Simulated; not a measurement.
The numbers below are computed, except where a source is named.
Species: the curium ion Cm63+. Configuration: [Ar] 3d10 4s2 4p3. Level of theory: scalar-relativistic Kohn-Sham, PBEsol, spin-polarised, spherical densities, finite nucleus; open shells are filled with parallel spins first (spin-orbit coupling, left out, can overturn this in heavy ions); Fermi nuclear charge, rms radius 5.8153 fm (a radial shooting solver on a logarithmic mesh with Libxc functionals).

Normalised radial functions P(r) = r R(r), r in bohr:

r,3p up,3p down,4p up
0.0007413,0.0158,0.0158,0.0096
0.001063,0.0279,0.0279,0.0170
0.001511,0.0486,0.0486,0.0296
0.002148,0.0844,0.0844,0.0513
0.003079,0.1472,0.1472,0.0896
0.004378,0.2506,0.2507,0.1523
0.006225,0.4178,0.4179,0.2536
0.008923,0.6804,0.6805,0.4117
0.01269,1.0374,1.0375,0.6245
0.01804,1.4505,1.4506,0.8637
0.02586,1.7621,1.7624,1.0231
0.03677,1.6263,1.6266,0.8798
0.05228,0.6833,0.6837,0.2207
0.07494,-1.0780,-1.0780,-0.8551
0.1066,-2.6456,-2.6461,-1.4237
0.1515,-2.7863,-2.7875,-0.4341
0.2172,-1.5204,-1.5191,1.5938
0.3088,-0.3933,-0.3910,2.1743
0.4391,-0.0370,-0.0367,0.9991
0.6293,-0.0008,-0.0008,0.1397
0.8948,0.0000,0.0000,0.0045

3p up: eigenvalue -8712.7 eV, 1 radial node at r = 0.0609 bohr, <r> = 0.141 bohr, 90 % of the charge inside 0.210 bohr. 3p down: eigenvalue -8707.8 eV, 1 radial node at r = 0.0609 bohr, <r> = 0.141 bohr, 90 % of the charge inside 0.210 bohr. 4p up: eigenvalue -4399.0 eV, 2 radial nodes at r = 0.0566, 0.164 bohr, <r> = 0.283 bohr, 90 % of the charge inside 0.404 bohr.

Run time: the calculation behind this needed 0.18 s of wall time on one thread (processor not recorded).
